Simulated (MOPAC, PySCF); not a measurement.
C₈H₆O₂S₂, SMILES `O=S1(=O)C=CC=C1c1cccs1` (S–C–C–S torsion 180°), neutral singlet in the gas phase. 

Cartesian coordinates (Å):
```xyz
18

O     -1.4001     1.5586     1.5718
S     -1.5889     0.2183     1.0291
O     -1.5258    -0.9338     1.9209
C     -3.0304     0.1467    -0.0006
C     -2.6590    -0.0504    -1.2741
C     -1.2144    -0.1544    -1.4973
C     -0.4705    -0.0350    -0.3764
C      0.9364    -0.0703    -0.1226
C      1.5664     0.0692     1.1023
C      2.9755    -0.0150     1.0046
C      3.4021    -0.2166    -0.2845
S      2.0974    -0.3057    -1.3915
H     -4.0220     0.2577     0.4350
H     -3.3690    -0.1304    -2.0996
H     -0.7928    -0.3147    -2.4913
H      1.0166     0.2259     2.0307
H      3.6533     0.0699     1.8542
H      4.4254    -0.3199    -0.6438
```
Charge 0, multiplicity 1.

All levels are single points at this geometry (PBE0-D3(BJ)/def2-SVP); Pople sets use spherical d functions. Orbital energies aren't observables, and empty levels follow the basis.

HF/3-21G in PySCF gives gap (eV) = 9.16.

Estimate the gap (eV) from each of these levels: PBE-D3(BJ)/def2-TZVP in PySCF; ωB97X-D3(BJ)/def2-TZVP in PySCF; B3LYP/6-311+G** in PySCF; B3LYP/6-31G* in PySCF; B3LYP/LANL2DZ in PySCF; M06-2X/6-31G* in PySCF; PBE/6-31G* in PySCF; SVWN5/6-31G* in PySCF; AM1 in MOPAC; PM3 in MOPAC; PM6 in MOPAC; PM7 in MOPAC.


| level | gap (eV) |
|---|---|
| PBE-D3(BJ)/def2-TZVP in PySCF | 2.25 |
| ωB97X-D3(BJ)/def2-TZVP in PySCF | 7.87 |
| B3LYP/6-311+G** in PySCF | 3.51 |
| B3LYP/6-31G* in PySCF | 3.59 |
| B3LYP/LANL2DZ in PySCF | 3.61 |
| M06-2X/6-31G* in PySCF | 5.70 |
| PBE/6-31G* in PySCF | 2.31 |
| SVWN5/6-31G* in PySCF | 2.28 |
| AM1 in MOPAC | 7.69 |
| PM3 in MOPAC | 7.70 |
| PM6 in MOPAC | 7.69 |
| PM7 in MOPAC | 7.67 |
